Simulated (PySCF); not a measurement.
Several molecules and their computed UV-vis stick spectra, shuffled. Level of theory: TDDFT CAM-B3LYP/def2-SVPD, vertical, gas phase, core orbitals frozen in the response (PySCF). Geometries: GFN2-xTB; one conformer of each isolated species. Triplets are in the Tamm–Dancoff approximation. Ions are computed without counter-ions or solvent.

A. `FC(F)(F)C(=O)OCC`
B. `CC[PH+]1C=C1`
C. `CC#CC(=S)N(C)C`
D. `O1C[C@]1(OC)C(F)(F)F`
E. `O=[SH](=O)Cl`

Lowest singlet levels (six at most, fewer where fewer were computed) with oscillator strengths:

1. 5.78 eV (f 0.001); 7.95 eV (f 0.127); 8.25 eV (f 0.000); 8.77 eV (f 0.042); 9.15 eV (f 0.013); 9.27 eV (f 0.005); T1 5.23 eV
2. 5.80 eV (f 0.004); 6.44 eV (f 0.002); 6.78 eV (f 0.080); 6.84 eV (f 0.001); 7.57 eV (f 0.005); 7.82 eV (f 0.114); T1 5.14 eV
3. 2.92 eV (f 0.000); 4.40 eV (f 0.185); 5.10 eV (f 0.001); 5.48 eV (f 0.138); 5.72 eV (f 0.006); 6.00 eV (f 0.027); T1 2.64 eV
4. 8.42 eV (f 0.006); 8.56 eV (f 0.006); 8.80 eV (f 0.010); 8.84 eV (f 0.005); 9.10 eV (f 0.033); 9.16 eV (f 0.050); T1 8.00 eV
5. 6.46 eV (f 0.004); 7.08 eV (f 0.007); 7.24 eV (f 0.039); 7.71 eV (f 0.001); 8.10 eV (f 0.158); 8.62 eV (f 0.012); T1 4.82 eV

Question: Which spectrum belongs to which structure?

Answer: 1 = A, 2 = E, 3 = C, 4 = D, 5 = B.
- A: S1 at 5.78 eV, HOMO→LUMO (96%); S1 has the pattern of n→π* at C=O; HOMO -10.60 and LUMO 0.19 eV.
- B: S1 at 6.46 eV, HOMO-1→LUMO (90%); Löwdin shares by element: HOMO carbon 64% or more, phosphorus 15% (atoms not listed hold the other 20%); LUMO carbon 75% or more, phosphorus 10%, hydrogen 5% or more; HOMO -15.50 and LUMO -4.94 eV; point group Cs.
- C: S1 at 2.92 eV, HOMO→LUMO (98%); Löwdin shares by element: HOMO sulfur 70%, carbon 20% or more; LUMO carbon 40% or more, sulfur 24%, nitrogen 13% (atoms not listed hold the other 23%); HOMO -7.09 and LUMO -0.42 eV; point group Cs, 1 of its 6 listed states under f = 0.0005.
- D: S1 at 8.42 eV, HOMO→LUMO (73%); Löwdin shares by element: HOMO oxygen 51%, carbon 19% or more (atoms not listed hold the other 30%); LUMO carbon 41% or more, oxygen 8% or more (atoms not listed hold the other 51%); HOMO -10.12 and LUMO 1.31 eV.
- E: S1 at 5.80 eV, HOMO→LUMO (95%); Löwdin shares by element: HOMO oxygen 52%, chlorine 47%; LUMO chlorine 41%, sulfur 29%, hydrogen 12%, oxygen 9% or more; HOMO -11.13 and LUMO -1.31 eV; point group Cs.
A and E have S1 within 0.03 eV of each other; their strongest listed levels stand at 7.95 eV (f 0.127) and 7.82 eV (f 0.114).

Time and hardware: 5 timed runs behind this (TDDFT CAM-B3LYP/def2-SVPD; inputs of 5 to 17 atoms) took 5.9 to 94 s of wall time each (median 63 s), on one thread of Arm Neoverse N1 or Arm Neoverse V2 (where recorded). Some hosts were shared with other jobs, which can slow a run.
